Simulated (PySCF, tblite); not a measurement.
Isomers of C6H8P2, one GFN2-xTB conformer each. Single-point energies are computed at PBE0/pcSseg-1 (PySCF, gas phase, no added dispersion term), electronic only.

Task: Rank them by PBE0/pcSseg-1 energy, lowest first (kJ/mol).
A. `Cc1ccpc(C)p1`
B. `[CH:1]#[C:2][CH2:3]/[P:4]=[P:5]\[CH2:6][CH:7]=[CH2:8]` with C2–C3–P4–P5 70°, P4–P5–C6–C7 90°, P5–C6–C7–C8 107°
C. `[CH3:1][CH2:2][c:3]1[cH:4][cH:5][p:6][cH:7][p:8]1` with C1–C2–C3–C4 -86°
D. `[PH2:1][c:2]1[cH:3][cH:4][cH:5][cH:6][c:7]1[PH2:8]` with H–P1–C2–C3 96° and 3°, C6–C7–P8–H 3° and 96°
E. `CC1=CP=CC(C)=P1`
F. `[CH3:1][CH2:2][c:3]1[cH:4][p:5][cH:6][cH:7][p:8]1` with C1–C2–C3–C4 88°
G. `Cc1cpcpc1C`

Result: G (0.0), A (5.3), C (6.3), E (7.9), F (15.5), D (33.5), B (280.6).

As drawn, the lowest has an aromatic ring, which the highest lacks; the highest has a C≡C bond and a C=C bond outside aromatic rings, which the lowest lacks. Neighbours about 10 kJ/mol apart or less (Cc1cpcpc1C and Cc1ccpc(C)p1; Cc1ccpc(C)p1 and CCc1ccpcp1; CCc1ccpcp1 and Cc1cpcc(C)p1; Cc1cpcc(C)p1 and CCc1cpccp1) can change places with a better method, another conformer or zero-point energy. GFN2-xTB itself gives, in the same order: 54.2, 65.5, 67.0, 52.7, 63.6, 0.0, 274.1. GFN2-xTB puts Pc1ccccc1P lowest instead; measured from each level's own lowest isomer, the values differ by up to 60.7 kJ/mol (CCc1ccpcp1: 67.0 against 6.3).

Task: Which frontier levels, dipoles and rotational constants go with these structures?

Result: 
```csv
SMILES,"HOMO (eV, PBE0/pcSseg-1)",LUMO (eV),dipole (D),"A, B, C (MHz)"
Cc1cpcpc1C,-7.00,-1.86,2.43,"2070, 1421, 851.7"
Cc1ccpc(C)p1,-6.98,-1.87,1.35,"2280, 1328, 848.1"
CCc1ccpcp1,-7.07,-1.96,1.96,"2836, 1035, 814.1"
Cc1cpcc(C)p1,-6.82,-2.20,0.41,"1846, 1495, 834.6"
CCc1cpccp1,-6.93,-2.32,0.67,"2344, 1166, 835.1"
Pc1ccccc1P,-6.49,-0.79,1.60,"2184, 1317, 832.1"
C#CC/P=P\CC=C,-7.02,-2.67,2.29,"1888, 966.5, 775.6"
```

Task: What happens when harmonic zero-point energies from GFN2-xTB frequencies are added?

Result: 
| SMILES | ZPE (kJ/mol) | electronic (kJ/mol) | with ZPE (kJ/mol) |
| --- | --- | --- | --- |
| Cc1cpcpc1C | 317.7 | 0.0 | 0.0 |
| Cc1ccpc(C)p1 | 315.6 | 5.3 | 3.2 |
| CCc1ccpcp1 | 319.1 | 6.3 | 7.7 |
| Cc1cpcc(C)p1 | 315.5 | 7.9 | 5.7 |
| CCc1cpccp1 | 318.7 | 15.5 | 16.5 |
| Pc1ccccc1P | 295.8 | 33.5 | 11.5 |
| C#CC/P=P\CC=C | 306.5 | 280.6 | 269.3 |

The zero-point energies span 23.3 kJ/mol. The lowest isomer stays, but the order above it changes.

Wall time of the runs with 16 atoms in the input, where recorded: PBE0/pcSseg-1 NMR shielding in PySCF (7 runs), 30 s to 1.8 min each. They ran on one thread of various Arm Neoverse and Intel Xeon processors (where recorded). Each time covers all that its run computed. Some hosts were shared, so the times are rough.
